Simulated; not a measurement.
All-electron atom: the seaborgium ion Sg5+ in [Rn] 5f14 6d1 (the NIST ground configuration).

Calculated with a radial shooting solver on a logarithmic mesh with Libxc functionals: scalar-relativistic Kohn-Sham, BLYP, spin-polarised, spherical densities, finite nucleus; open shells are filled with parallel spins first (spin-orbit coupling, left out, can overturn this in heavy ions); Fermi nuclear charge, rms radius 5.97 fm (estimated from 0.836 A^(1/3) + 0.57 fm).

Energy parts (Ry):
| part | energy |
|---|---|
| total | -80902.1426 |
| kinetic | 102495.2218 |
| electron-nucleus | -211101.7039 |
| Hartree | 28932.2115 |
| exchange-correlation | -1227.8720 |

Orbitals (lengths in bohr, moments of r in powers of bohr):
orbital,occ.,eigenvalue (Ry),<1/r>,<r^4>,<r>,<r^2>
1s down,1,-12183.71,163.2,8.797e-08,0.01087,0.0001702
1s up,1,-12183.71,163.2,8.797e-08,0.01087,0.0001702
2s up,1,-2418.296,38.56,0.00001112,0.04558,0.002492
2s down,1,-2418.294,38.56,0.00001112,0.04558,0.002492
2p up,3,-1885.997,29.09,0.00001216,0.04465,0.002455
2p down,3,-1885.994,29.09,0.00001216,0.04465,0.002455
3s up,1,-640.4388,13.93,0.0003926,0.1184,0.01609
3s down,1,-640.4381,13.93,0.0003926,0.1184,0.01609
3p up,3,-497.1035,11.35,0.0005378,0.1262,0.01853
3p down,3,-497.1028,11.35,0.0005378,0.1262,0.01853
3d up,5,-399.4802,10.31,0.0004270,0.1159,0.01569
3d down,5,-399.4788,10.31,0.0004270,0.1159,0.01569
4s up,1,-179.5535,6.108,0.007440,0.2530,0.07228
4s down,1,-179.5517,6.108,0.007440,0.2530,0.07228
4p up,3,-133.0453,5.115,0.01138,0.2796,0.08873
4p down,3,-133.0437,5.115,0.01138,0.2796,0.08873
4d up,5,-95.84642,4.596,0.01387,0.2886,0.09569
4d down,5,-95.84449,4.596,0.01387,0.2886,0.09569
4f up,7,-59.72416,4.250,0.01323,0.2762,0.08819
4f down,7,-59.72236,4.250,0.01322,0.2762,0.08819
5s up,1,-46.56696,2.866,0.1137,0.5058,0.2860
5s down,1,-46.56253,2.866,0.1137,0.5058,0.2860
5p up,3,-31.35844,2.390,0.2005,0.5793,0.3766
5p down,3,-31.35464,2.390,0.2005,0.5793,0.3766
5d up,5,-18.21592,2.023,0.3654,0.6615,0.4962
5d down,5,-18.21211,2.024,0.3649,0.6614,0.4960
6s up,1,-10.65371,1.250,2.338,1.075,1.287
6s down,1,-10.63030,1.253,2.319,1.073,1.282
6p up,3,-6.88843,0.9728,5.694,1.334,1.988
6p down,3,-6.84428,0.9762,5.649,1.331,1.979
5f up,7,-6.18427,1.529,1.331,0.8549,0.8620
5f down,7,-6.17268,1.532,1.312,0.8527,0.8570
6d up,1,-3.85204,0.6949,20.40,1.814,3.699
6d down,0,-3.79511,0.6940,20.84,1.820,3.727

The highest occupied level is 6d up at -52.410 eV. The density falls to 0.001 e/bohr^3 at r = 3.10 bohr. For comparison, the ionisation energy in NIST's Atomic Spectra Database is 59.3 eV (semi-empirical). In exact Kohn-Sham theory the highest level is minus the ionisation energy, but local and semilocal functionals leave it too shallow, through self-interaction and a potential that decays too fast; potentials with the right tail come closer.

Run time: the run behind this took 0.39 s of wall time on one thread (processor not recorded).
